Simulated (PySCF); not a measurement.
Si(NCS)4, C4N4S4Si.
Geometry (PBE0-D3(BJ)/def2-SVP, Å), atoms numbered from 1 in this order:
```
atom  x, y, z in Å
Si1   -0.0089   -0.0036    0.0022
N2    -0.0276   -0.0070    1.6985
C3    -0.0163   -0.0100    2.8971
S4    -0.0029   -0.0136    4.4629
N5     1.5970   -0.0017   -0.5449
C6     2.7299   -0.0080   -0.9365
S7     4.2100   -0.0151   -1.4473
N8    -0.8018    1.3823   -0.5703
C9    -1.3514    2.3710   -0.9666
S10   -2.0689    3.6618   -1.4872
N11   -0.8006   -1.3879   -0.5760
C12   -1.3533   -2.3693   -0.9860
S13   -2.0744   -3.6510   -1.5236
```

Theory: delta-SCF UKS SCAN, pcX-2 on the ionised atom, pcseg-1 elsewhere, spin-free X2C (PySCF 2.14.0). Every row has its own mixed basis.

```csv
ionised atom,basis functions,E(ionised) (Eh),binding energy (eV)
C3,233,-2247.55234,293.518
N2,233,-2243.45013,405.457
Si1,244,-2190.42716,1849.868
S4,244,-2167.42157,2477.507
```

Task: Fill in the total energy of each ground state.

Result: With binding energy = E(ionised) − E(ground) and 27.2114 eV a hartree:

| atom | binding energy (Eh) | E(ground) (Eh) |
| --- | --- | --- |
| C3 | 10.7866 | -2258.3389 |
| N2 | 14.9003 | -2258.3504 |
| Si1 | 67.9814 | -2258.4085 |
| S4 | 91.0467 | -2258.4683 |

Task: How much do the ground-state energies differ, and what would follow from using one of them for all holes?

Result: They run from -2258.4683 Eh (core basis on S4) to -2258.3389 Eh (on C3), 0.1294 Eh or 3.52 eV apart, though the state is the same; only basis and grid differ. Pairing the ion of C3 with the ground state of S4 would put its binding energy 3.52 eV too high.

Only 1s holes are shown. The first atom of each set that the bonding makes equivalent was ionised and stands for the set. Geometry: PBE0-D3(BJ)/def2-SVP; no solvent, vibrations or thermal averaging.

Timing: the PySCF run behind this (13 atoms in its input) took 35 s of wall time on 2 threads of AMD EPYC 9R45, with a peak memory of 1.2 GiB. The host was shared, so the time is rough.
